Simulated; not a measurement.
Cost and result up the ladder for Nb(C5H4Me)2H2 (C12H16Nb) (29 atoms). The state is a doublet with charge 0. Geometry: PBE-D4/def2-SVP.

```xyz
29

Nb    0.037   -0.138    0.013
C     0.536    0.687    2.245
C     1.006    2.061    2.623
C    -0.826    0.234    2.232
C    -0.844   -1.172    1.969
C     0.514   -1.600    1.809
C     1.362   -0.455    1.974
H     1.982    2.296    2.159
H     1.124    2.137    3.726
H     0.282    2.834    2.303
H    -1.703    0.863    2.419
H    -1.737   -1.806    1.910
H     0.849   -2.626    1.614
H     2.459   -0.448    1.931
C    -0.700   -0.114   -2.302
C    -1.801    0.715   -2.896
C     0.694    0.229   -2.275
C     1.434   -0.884   -1.767
C     0.498   -1.925   -1.464
C    -0.815   -1.450   -1.791
H    -2.781    0.467   -2.446
H    -1.870    0.536   -3.990
H    -1.619    1.795   -2.738
H     1.116    1.182   -2.615
H     2.523   -0.931   -1.638
H     0.744   -2.919   -1.070
H    -1.752   -2.013   -1.696
H    -1.363    0.932   -0.112
H     0.652    1.512   -0.127
```

The program on 2 threads of AMD EPYC 7R13 on a shared host and a share (18 GiB) of an NVIDIA H100 80GB HBM3. Times are rough, and most runs start from the orbitals of an earlier one. ωB97X-V/def2-TZVP serves as the yardstick here, not as an exact answer. Differences are given only for rows in sets of like size (and for xTB, whose basis is part of the method), since another set adds its own error. Binding counts from free atoms at the same level (Nb sextet, C triplet, H doublet; other spins of the atoms weren't run), without zero-point energy or a counterpoise term.

In the def2 sets Nb takes a core potential, while STO-3G treats all electrons; there is no spin–orbit coupling. LC-ωPBE has ω = 0.4 bohr⁻¹. HSE06 is defined as in plane-wave codes, on full-range PBE exchange. Correlated methods freeze 12 core orbitals; core or outer-core shells of Nb are correlated, in sets that lack core-valence functions. Single mean-field runs in def2-TZVP are fitted with def2-universal-jkfit. No other spin state of charge 0 was run.

Correlated methods converge slowly with the basis.

| level | functions | binding energy per atom (eV) | difference from ωB97X-V/def2-TZVP (eV) |
| --- | --- | --- | --- |
| HF/STO-3G | 103 | 4.24 | – |
| PBE0-D4/def2-TZVP (with forces) | 508 | 4.74 | 0.05 |
| MP2/def2-TZVP | 508 | 4.68 | -0.01 |
| PBE-D4/def2-SVP | 279 | 4.88 | – |
| PBE0-D4/def2-SVP | 279 | 4.80 | – |
| HSE06-D4/def2-TZVP | 508 | 4.74 | 0.05 |
| r2SCAN-D4/def2-TZVP | 508 | 4.70 | 0.01 |
| ωB97X-V/def2-TZVP (with forces) | 508 | 4.69 | 0.00 |
| PBE-D4/def2-TZVP | 508 | 4.82 | 0.13 |
| LC-ωPBE/def2-TZVP | 508 | 4.68 | -0.01 |

Estimate how long each takes.

HF/STO-3G 2.9 s; PBE-D4/def2-SVP 7 s; PBE-D4/def2-TZVP 7.5 s; LC-ωPBE/def2-TZVP 8 s; HSE06-D4/def2-TZVP 8 s; MP2/def2-TZVP 9 s; PBE0-D4/def2-TZVP (with forces) 11 s; r2SCAN-D4/def2-TZVP 11 s; PBE0-D4/def2-SVP 14 s; ωB97X-V/def2-TZVP (with forces) 19 s. On shared hardware such times vary by a factor of up to 3.
